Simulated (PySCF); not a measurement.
Compound: HfCpBr3, C₅H₅Br₃Hf (singlet state).
SMILES: `[Br][Hf+]1234([Br])([Br])<-[cH]5[cH]->1[cH]->2[cH-]->3[cH]->45`

The closed-shell ground state was solved at several levels (PySCF, density fitting, gas phase). Geometry: PBE0-D3(BJ)/def2-SVP; no solvent, vibrations or thermal averaging. Atoms past krypton carry effective core potentials; spin–orbit coupling is left out.

| level | basis functions | total energy (Eh) | HOMO (eV) | LUMO (eV) | gap (eV) | dipole (D) |
| --- | --- | --- | --- | --- | --- | --- |
| PBE0/pcSseg-1 (def2-TZVP on Hf) | 273 | -7962.3326 | -7.82 | -1.96 | 5.86 | 4.06 |
| PBE0/def2-SVPD | 298 | -7962.1066 | -7.83 | -2.06 | 5.77 | 4.13 |

Task: What might wB97X-D/pcSseg-1 (def2-TZVP on Hf) (273 basis functions) give for the same quantities?

Result: Total energy -7963.6226 Eh, HOMO -9.59 eV, LUMO -0.28 eV, gap 9.31 eV, dipole 4.20 D.

Task: Over all these levels, which gives the widest orbital gap and which the narrowest?

Result: wB97X-D/pcSseg-1 (def2-TZVP on Hf) (range-separated hybrid) has the widest, 9.31 eV, and PBE0/def2-SVPD (global hybrid, 25 % exact exchange) the narrowest, 5.77 eV. Functional and basis both differ between the two, so the spread mixes both effects.

Task: How far do the dipole and the HOMO energy spread over the levels?

Result: The dipole runs from 4.06 to 4.20 D (mean 4.13 D) and the HOMO from -9.59 to -7.82 eV.

Note: wB97X-D ran without an empirical dispersion term, which enters the total energy and its gradient alone.

Wall-clock times with 14 atoms in the input: PBE0/pcSseg-1 Hf:def2-TZVP NMR shielding, 89 s; wB97X-D/pcSseg-1 Hf:def2-TZVP NMR shielding, 98 s; TDDFT PBE0/def2-SVPD, 11 min. They ran on one thread of Intel Xeon 6975P-C. The times give a sense of scale, and aren't a controlled comparison. The hosts were shared with other jobs.
